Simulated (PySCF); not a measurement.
31P chemical shifts

PySCF calculation with GFN2-xTB structure and PBE0/pcSseg-1 with gauge-including orbitals; relativity neglected, in vacuum, single conformer, equivalent nuclei averaged.

Shieldings were converted by a linear fit to measured shifts: 31P (scatter 18.1 ppm rms vs H3PO4, solution or neat liquid). Occasional misses reach two or three times the rms, and more in compound classes unlike the fitted ones.

(1) Give the 31P shifts of `CC(=O)CP(C)C`, `C=CC[P@H](=O)CC`, `P`, `Cc1cpcpc1F`, `CC[C@H]1C[P@H](=O)C1`, `CC[C@@H]1CC[P@@H]1=O`.

(2) Match the shifts 138.2, -1.9, -44.5, -75.3, -236.4 ppm to `C#C[P@@](=O)(O)CC(F)(F)F`, `N#Cc1nn([SiH3])cp1`, `CC(C)[C@@H]1C[P@@H]1=O`, `P`, `CC(C)P1(=O)CC1`.

## Answers

(1) 
| compound | environment | δ (ppm) |
| --- | --- | --- |
| CC(=O)CP(C)C | phosphorus bonded to 3 C | -37.4 |
| C=CC[P@H](=O)CC | phosphorus bonded to 2 C, O, H | 7.8 |
| P | phosphorus bonded to 3 H | -236.4 |
| [CH3:1][c:2]1[cH:3][p:4][cH:5][p:6][c:7]1[F:8] | P4: phosphorus bonded to 2 C, in a 6-membered ring | 212.8 |
| [CH3:1][c:2]1[cH:3][p:4][cH:5][p:6][c:7]1[F:8] | P6: phosphorus bonded to 2 C, in a 6-membered ring | 189.1 |
| CC[C@H]1C[P@H](=O)C1 | phosphorus bonded to 2 C, O, H, in a 4-membered ring | -0.1 |
| CC[C@@H]1CC[P@@H]1=O | phosphorus bonded to 2 C, O, H, in a 4-membered ring | 0.6 |

(2) 138.2: N#Cc1nn([SiH3])cp1 (phosphorus bonded to 2 C, in a 5-membered ring); -1.9: C#C[P@@](=O)(O)CC(F)(F)F (phosphorus bonded to 2 C, 2 O); -44.5: CC(C)P1(=O)CC1 (phosphorus bonded to 3 C, O, in a 3-membered ring); -75.3: CC(C)[C@@H]1C[P@@H]1=O (phosphorus bonded to 2 C, O, H, in a 3-membered ring); -236.4: P (phosphorus bonded to 3 H).

Cost: 11 timed runs behind this (PBE0/pcSseg-1 NMR shielding; inputs of 4 to 18 atoms) took 1.1 s to 1.7 min of wall time each (median 26 s), on one thread of various Arm Neoverse and Intel Xeon processors (where recorded). Some hosts were shared with other jobs, which can slow a run.
